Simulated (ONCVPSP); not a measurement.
**lead (Pb): ONCV pseudisation with PBE, scalar-relativistic reference atom.**

```json
{
  "Element": "Pb",
  "Generator": "ONCVPSP 4.0.1",
  "Type": "optimised norm-conserving Vanderbilt (ONCV)",
  "Functional": "PBE",
  "Relativity": "scalar-relativistic",
  "Frozen core": "[Xe] 4f14 5d10",
  "Valence charge": "4",
  "Reference configuration": "6s2 6p2",
  "Partial waves": "6s: rc 2.10 bohr, ncon 4, nbas 9, qcut 3.3 1/bohr, 2 projectors, debl 1.1 Ha; 6p: rc 2.90 bohr, ncon 3, nbas 7, qcut 3 1/bohr, 2 projectors, debl 1.6 Ha; d scattering state at 0.19 Ha: rc 2.90 bohr, ncon 4, nbas 7, qcut 2.8 1/bohr, 2 projectors, debl 0.5 Ha",
  "Local potential": "polynomial inside 1.50 bohr (lpopt 5, dvloc0 4 Ha)",
  "Core correction": "none"
}
```

All-electron outer shells of the reference configuration (PBE, scalar-relativistic, ld1.x):

| shell | level (eV) | outermost node (bohr) | outermost maximum (bohr) |
| --- | --- | --- | --- |
| 5p | -85.83 | 0.49 | 0.88 |
| 5d | -21.18 | 0.52 | 1.07 |
| 6s | -12.04 | 1.01 | 1.95 |
| 6p | -3.50 | 1.18 | 2.67 |

Problem. Does the generator finish with these settings?

Solution. Yes, a potential is produced and its reference levels are reproduced.

Problem. Estimate the cutoffs (Ha) at which the residual kinetic energy of the hardest occupied pseudo-wave falls to 1 and 0.1 mHa per electron.

Solution. 8.6 Ha and 46 Ha. The cutoffs count occupied waves only; projector 2 of the d channel, the hardest unoccupied one, needs 24 Ha at the loose tolerance.

Problem. What does a ghost test show?

Solution. Ghosts flagged at negative energy: d at -12.2 eV; GHOST(+) flagged for s at 17.9 eV, p at 69.3 eV. A true bound ghost makes a file unfit for plane-wave use.

Problem. Which valence shell sets the plane-wave cutoff?

Solution. 6s: 9 Ha for 1 mHa per electron, against 2 Ha for 6p.

Problem. Tests: 6s2 6p1; 6s2 6p0; 6s1 6p0; 6s0 6p4. Which has the largest error in its energy relative to the reference configuration, and how large is it?

Solution. 6s0 6p4, with +136 meV (all-electron minus pseudo) on +17.83 eV.

Run time: the ONCVPSP run behind this took 3.2 s on one thread (processor not recorded).
